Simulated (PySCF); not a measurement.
Ga2(mu-OMe)2(Cl)4 (C2H6Cl4Ga2O2), SMILES C[O][Ga]([Cl])[Cl].C[O][Ga]([Cl])[Cl] (of the two monomers; the molecule is their bridged dimer), neutral, multiplicity 1.

Geometry: r2SCAN-D4/def2-SVP. The isomer is the one that the SMILES or the coordinates give; other isomers of the formula were not compared. One conformer was computed; it need not be the lowest.

All values below come from PBE0/def2-SVP run with PySCF.

Gas-phase values at a fixed geometry.

Computed frontier levels, gap, dipole moment and polarisability:
The highest occupied level comes out as -8.96 eV and the lowest empty level is -1.12 eV. The orbital gap is 7.84 eV, the dipole moment is 0.00 D and the quadrupole, principal values (traceless, Buckingham form, about the centre of nuclear charge) comes out as -17.50, -9.79, 27.29 D·Å. The mean static polarisability is 104.8 bohr³ (15.53 Å³) and the polarisability, principal values is 91.5, 107.6, 115.2 bohr³.
